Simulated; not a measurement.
All-electron atom: Sc4+ in [He] 2s2 2p5 3s2 3p5 4p1 (not the ground configuration). Calculated with a radial shooting solver on a logarithmic mesh with Libxc functionals: non-relativistic Kohn-Sham, RPBE, spin-polarised, spherical densities, point nucleus; open shells are filled with parallel spins first.

Local quantities along the radius. ELF = 1/(1 + alpha^2) is the electron localisation function; alpha = (tau - tau_W)/tau_unif compares the Pauli kinetic energy density with that of the uniform gas (summed over spins).

| r (bohr) | ELF | alpha |
|---|---|---|
| 0.004557 | 1.000 | 0.01291 |
| 0.005886 | 1.000 | 0.01392 |
| 0.007604 | 1.000 | 0.01534 |
| 0.009901 | 1.000 | 0.01750 |
| 0.01279 | 1.000 | 0.02065 |
| 0.01652 | 0.999 | 0.02560 |
| 0.02134 | 0.999 | 0.03382 |
| 0.02779 | 0.998 | 0.04915 |
| 0.0359 | 0.994 | 0.07853 |
| 0.04637 | 0.980 | 0.1426 |
| 0.06038 | 0.915 | 0.3054 |
| 0.07799 | 0.669 | 0.7032 |
| 0.1007 | 0.326 | 1.439 |
| 0.1301 | 0.254 | 1.715 |
| 0.1695 | 0.482 | 1.036 |
| 0.2189 | 0.756 | 0.5675 |
| 0.2828 | 0.837 | 0.4407 |
| 0.3682 | 0.683 | 0.6810 |
| 0.4756 | 0.172 | 2.192 |
| 0.6144 | 0.171 | 2.204 |
| 0.7936 | 0.730 | 0.6087 |
| 1.033 | 0.874 | 0.3800 |
| 1.335 | 0.691 | 0.6690 |
| 1.724 | 0.124 | 2.660 |
| 2.245 | 0.145 | 2.428 |
| 2.9 | 0.404 | 1.214 |
| 3.747 | 0.244 | 1.758 |
| 4.84 | 0.036 | 5.196 |
| 6.302 | 0.001 | 36.31 |

On this mesh the ELF has minima near r = 0.11, 0.54, 2.0 bohr, which separate the shells, and maxima near 0.28 (0.84), 1.0 (0.87), 2.9 (0.40).

Cost: the calculation behind this took 0.12 s of wall time on one thread of Arm Neoverse V2. The host was shared with other jobs.
